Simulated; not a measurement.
The numbers below are computed, except where a source is named.
Species: the mendelevium ion Md97+. Configuration: [He] 2s2.

Code: a radial shooting solver on a logarithmic mesh with Libxc functionals. Model: scalar-relativistic Kohn-Sham, SCAN, spin-polarised, spherical densities, finite nucleus; meta-GGA in the generalised Kohn-Sham scheme; Fermi nuclear charge, rms radius 5.89 fm (estimated from 0.836 A^(1/3) + 0.57 fm).

Energy parts (eV):
part                       energy
total                  -410914.37
kinetic                 589000.34
electron-nucleus      -1005418.94
Hartree                   8480.95
exchange-correlation     -2976.72

Orbitals (lengths in bohr, moments of r in powers of bohr; <r^-3> diverges for s and p1/2):
| orbital | occ. | eigenvalue (eV) | <r^-3> |
|---|---|---|---|
| 1s | 2 | -160762.9 | - |
| 2s | 2 | -40973.63 | - |

The highest occupied level is 2s at -40974 eV. For comparison, the ionisation energy in NIST's Atomic Spectra Database is 41000 eV (theoretical). In exact Kohn-Sham theory the highest level is minus the ionisation energy, but local and semilocal functionals leave it too shallow, through self-interaction and a potential that decays too fast; potentials with the right tail come closer. The electron density at the nucleus is 1.449e+07 e/bohr^3 (large components only).

Beside tabulated values, note that scalar-relativistic runs lack spin-orbit coupling.

Empty levels of this run are not shown, since the potential may be unsettled where no density lies.

Cost: the run behind this took 0.06 s on one thread (processor not recorded).
